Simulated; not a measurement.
Relaxation of C2H4Ge (intended: SMILES [CH]1=[CH][GeH2]1; force-field geometry of the drawing; pre-relaxed with PBE0/def2-TZVP). Method: frozen-core MP2/def2-TZVP, restricted.

Input:
```yaml
crystal:
  periodic: [false, false, false]
  atoms:
    - { symbol: C, position_ang: [-0.786184, 0.637774, -0.198722] }
    - { symbol: C, position_ang: [-0.796071, -0.649239, 0.095042] }
    - { symbol: Ge, position_ang: [0.998356, 0.007278, 0.065384] }
    - { symbol: H, position_ang: [-1.512485, 1.409766, -0.424109] }
    - { symbol: H, position_ang: [-1.534328, -1.431868, 0.224487] }
    - { symbol: H, position_ang: [1.899802, -0.274403, -1.138284] }
    - { symbol: H, position_ang: [1.73091, 0.300792, 1.376102] }
basis:
  gaussian: { orbitals: def2-TZVP }
correlation:
  method: mp2
scf:
  omitted_lower_state_checks: [cluster_reference, increment]
magnetization:
  spin_polarized: false
relax:
  f_tol: 0.004
  max_steps: 150
  escape_saddle: false
```

Output:

```
[...]
these checks for a lower state are left out or cut short: cluster_reference, increment
integrals: 0.11 GiB planned
994 factors; integrals over basis functions are off by at most 3.0e-4 eV
mean field: 0.48 GiB planned
mean field evaluation 1: about -58593.1540 eV, gradient 3.0e1 eV
mean field evaluation 2: about -58593.3820 eV, gradient 3.0e1 eV
mean field evaluation 4: about -58595.8052 eV, gradient 3.2e0 eV
mean field evaluation 8: about -58595.8443 eV, gradient 1.3e-1 eV
mean field -58595.84435669 eV, -2153.3575624185 hartree, gradient 2.2e-6 eV, S^2 0.000000; 0 other end points of the search recorded, 0 dependent functions left out
11 core orbitals not correlated
reference -58595.84435669 eV, -2153.3575624185 hartree; 13, 13 occupied and 110, 110 virtual orbitals, 994 factors
densities: 0.48 GiB planned
second order -15.30141363 eV of doubles, -0.00000000 eV of singles
the calculation of the forces begins
mean field evaluation 16: about -58595.8444 eV, gradient 2.2e-6 eV
relax step   1: F+E_penalty+E_count = -58611.14577032 eV  Δ(F+E_penalty+E_count) = +0.000e0 eV  max|allowed force component| = 6.889e-1 eV/Å  Δτ_max = 0.0000 Å  (60 SCF iters, accepted)
these checks for a lower state are left out or cut short: starts, cluster_reference, orbital_swaps, neighbouring_geometries, increment
integrals: 0.11 GiB planned
994 factors; integrals over basis functions are off by at most 3.0e-4 eV
mean field: 0.48 GiB planned
mean field -58595.83558840 eV, -2153.3572401899 hartree, gradient 3.0e-6 eV, S^2 0.000000; 0 other end points of the search recorded, 0 dependent functions left out
11 core orbitals not correlated
reference -58595.83558840 eV, -2153.3572401899 hartree; 13, 13 occupied and 110, 110 virtual orbitals, 994 factors
densities: 0.48 GiB planned
second order -15.31597975 eV of doubles, -0.00000000 eV of singles
the calculation of the forces begins
relax step   2: F+E_penalty+E_count = -58611.15156816 eV  Δ(F+E_penalty+E_count) = -5.798e-3 eV  max|allowed force component| = 1.853e-1 eV/Å  Δτ_max = 0.0090 Å  (53 SCF iters, accepted)
these checks for a lower state are left out or cut short: starts, cluster_reference, orbital_swaps, neighbouring_geometries, increment
integrals: 0.11 GiB planned
994 factors; integrals over basis functions are off by at most 3.1e-4 eV
mean field: 0.48 GiB planned
mean field evaluation 32: about -58595.8316 eV, gradient 1.6e-2 eV
mean field -58595.83163448 eV, -2153.3570948859 hartree, gradient 3.0e-6 eV, S^2 0.000000; 0 other end points of the search recorded, 0 dependent functions left out
11 core orbitals not correlated
reference -58595.83163448 eV, -2153.3570948859 hartree; 13, 13 occupied and 110, 110 virtual orbitals, 994 factors
densities: 0.48 GiB planned
second order -15.32025802 eV of doubles, -0.00000000 eV of singles
the calculation of the forces begins
relax step   3: F+E_penalty+E_count = -58611.15189250 eV  Δ(F+E_penalty+E_count) = -3.243e-4 eV  max|allowed force component| = 1.044e-2 eV/Å  Δτ_max = 0.0018 Å  (54 SCF iters, accepted)
these checks for a lower state are left out or cut short: starts, cluster_reference, orbital_swaps, neighbouring_geometries, increment
integrals: 0.11 GiB planned
994 factors; integrals over basis functions are off by at most 3.1e-4 eV
mean field: 0.48 GiB planned
mean field -58595.83154824 eV, -2153.3570917169 hartree, gradient 3.0e-6 eV, S^2 0.000000; 0 other end points of the search recorded, 0 dependent functions left out
11 core orbitals not correlated
reference -58595.83154824 eV, -2153.3570917169 hartree; 13, 13 occupied and 110, 110 virtual orbitals, 994 factors
densities: 0.48 GiB planned
second order -15.32034608 eV of doubles, -0.00000000 eV of singles
the calculation of the forces begins
relax step   4: F+E_penalty+E_count = -58611.15189433 eV  Δ(F+E_penalty+E_count) = -1.823e-6 eV  max|allowed force component| = 1.408e-3 eV/Å  Δτ_max = 0.0003 Å  (53 SCF iters, accepted)
these checks for a lower state are left out or cut short: cluster_reference, increment
integrals: 0.11 GiB planned
994 factors; integrals over basis functions are off by at most 3.1e-4 eV
mean field: 0.48 GiB planned
mean field evaluation 64: about -58595.8254 eV, gradient 9.3e-1 eV
mean field -58595.83154824 eV, -2153.3570917169 hartree, gradient 3.0e-6 eV, S^2 0.000000; 1 other end points of the search recorded, 0 dependent functions left out
11 core orbitals not correlated
reference -58595.83154824 eV, -2153.3570917169 hartree; 13, 13 occupied and 110, 110 virtual orbitals, 994 factors
densities: 0.48 GiB planned
second order -15.32034608 eV of doubles, -0.00000000 eV of singles
the calculation of the forces begins
Total energy: -58611.15189433 eV, -2153.9201040508 hartree
Atom 0 at    -0.784014     0.643649    -0.199917 Å, force     0.000928     0.001408    -0.000261 eV/Å
Atom 1 at    -0.793998    -0.655084     0.096515 Å, force     0.000876    -0.001379     0.000376 eV/Å
Atom 2 at     0.999973     0.007279     0.065492 Å, force    -0.000247    -0.000008    -0.000015 eV/Å
Atom 3 at    -1.507747     1.416768    -0.425392 Å, force    -0.000927    -0.000839     0.000130 eV/Å
Atom 4 at    -1.529703    -1.438802     0.226383 Å, force    -0.000900     0.000815    -0.000247 eV/Å
Atom 5 at     1.891800    -0.273123    -1.132965 Å, force     0.000146    -0.000032    -0.000143 eV/Å
Atom 6 at     1.723689     0.299414     1.369782 Å, force     0.000125     0.000036     0.000160 eV/Å
Dipole moment:    -0.031524    -0.000227    -0.002065 e Å
Checks for a lower state left out: cluster_reference, increment
```

Vibrations at the relaxed geometry, end of the output:

```
densities: 0.48 GiB planned
second order -15.32065560 eV of doubles, -0.00000000 eV of singles
the calculation of the forces begins
Total energy: -58611.15189589 eV, -2153.9201041081 hartree
Atom 0 at    -0.784014     0.643649    -0.199917 Å, force     0.000914     0.001400    -0.000259 eV/Å
Atom 1 at    -0.793998    -0.655084     0.096515 Å, force     0.000892    -0.001387     0.000377 eV/Å
Atom 2 at     0.999973     0.007279     0.065492 Å, force    -0.000254    -0.000002    -0.000017 eV/Å
Atom 3 at    -1.507747     1.416768    -0.425392 Å, force    -0.000919    -0.000834     0.000129 eV/Å
Atom 4 at    -1.529704    -1.438802     0.226383 Å, force    -0.000906     0.000821    -0.000249 eV/Å
Atom 5 at     1.891800    -0.273123    -1.132965 Å, force     0.000146    -0.000034    -0.000143 eV/Å
Atom 6 at     1.723689     0.299414     1.369782 Å, force     0.000126     0.000036     0.000161 eV/Å
Dipole moment:    -0.031524    -0.000229    -0.002065 e Å
Vibrations: 507.23 558.79 575.17 635.92 639.62 654.94 872.34 934.05 943.26 1089.46 1523.04 2244.58 2247.79 3208.75 3235.44 cm⁻¹, zero-point energy 1.231806 eV
Checks for a lower state left out: cluster_reference, increment
```

Outcome: the intended bonds are there; minimum. The multiplicity was held at 1; other spin states were not compared, and one may lie lower. Bonds are judged by distance (1.2 times the sum of covalent radii, 1.32 for bridging hydrogen, 1.5 where pieces are held stiffly; atoms across a flat four-ring of two O, N, S or halogen bridges, and doubly bridged s-block atoms, are not joined).
